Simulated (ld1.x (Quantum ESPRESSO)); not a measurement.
S (Z = 16): PAW pseudisation with PBEsol, fully relativistic reference atom.

ld1.x (Quantum ESPRESSO) 7.5 was run on this input:

```
&input
   title='S', zed=16., rel=2, dft='PBESOL', iswitch=3,
   config='[Ne] 3s2 3p4', rel_dist='average',
   nld=3, rlderiv=1.70, eminld=-3.0, emaxld=5.0, deld=0.02
 /
 &inputp
   pseudotype=3, lpaw=.true., tm=.true., lloc=-1, rcloc=0.80,
   nlcc=.false.,
   which_augfun='GAUSS', rmatch_augfun=0.90,
   file_pseudopw='S.UPF', file_wfcaegen='ae.wfc', file_wfcncgen='nc.wfc', file_beta='beta', file_chi='chi', file_wfcusgen='us.wfc'
 /
4
3S  1  0   2.00   0.00  0.80  1.05  0.0
3S  1  0   0.00   0.25  0.80  1.05  0.0
3P  2  1   4.00   0.00  1.30  1.55  0.0
3P  2  1   0.00  -0.05  1.30  1.55  0.0
 &test
   configts(1)='3s2 3p4'
 /
```

Command:

```bash
ld1.x < S.in > S.out
```

Output (shortened: banner, matrices, multipoles, cross overlaps and the repeated all-electron block are left out):

```
[... start of the log left out ...]
      Local pseudo, rcloc= 0.800 Estimated cut-off energy=    37.56 Ry

      Computing core charge for PAW:

       r > 0.88 : true rho core
       r < 0.88 : rho core = a sin(br)/r    a=   5.53  b=   3.05

      Integrated core pseudo-charge :   2.05

     Fully relativistic calculation: |psi|^2

     Wfc 3S LC norm =  0.99992733 SC norm =  0.00006652 missing  0.00000614
     Speed at rcutus      1.481 a.u.,  v/c =  0.010810,  (v/c)^2 =  0.00011685

     Wfc 3P LC norm =  0.99994867 SC norm =  0.00005098 missing  0.00000035
     Speed at rcutus      1.064 a.u.,  v/c =  0.007765,  (v/c)^2 =  0.00006029

     Wfc 3P LC norm =  0.99994908 SC norm =  0.00004046 missing  0.00001047
     Speed at rcutus      1.062 a.u.,  v/c =  0.007753,  (v/c)^2 =  0.00006011
      Wfc-us  3S rcutus= 1.054  Estimated cut-off energy=   106.53 Ry
      Wfc-us  3S rcutus= 1.054  Estimated cut-off energy=    37.04 Ry
      Wfc-us  3P rcutus= 1.533  Estimated cut-off energy=    31.61 Ry
      Wfc-us  3P rcutus= 1.533  Estimated cut-off energy=    31.58 Ry
      Wfc-us  3P rcutus= 1.533  Estimated cut-off energy=    32.39 Ry
      Wfc-us  3P rcutus= 1.533  Estimated cut-off energy=    32.35 Ry

     Required augmentation: GAUSS   radius:    0.900000
     Message from routine us2paw:
     GAUSS augmentation functions are ususally harder than BESSEL; use BESSEL instead unless you have discontinuity in local potential

 %%%%%%%%%%%%%%%%%%%%%%%%%%%%%%%%%%%%%%%%%%%%%%%%%%%%%%%%%%%%%%%%%%%%%%%%%%%%%%
     Error in routine new_paw_hamiltonian (1):
     negative rho
 %%%%%%%%%%%%%%%%%%%%%%%%%%%%%%%%%%%%%%%%%%%%%%%%%%%%%%%%%%%%%%%%%%%%%%%%%%%%%%

     stopping ...
```

The run stopped because the spherical valence density built from the smooth waves and the augmentation charge turned negative at some radius.

The run took about 0.09 s on one core of a shared server CPU.
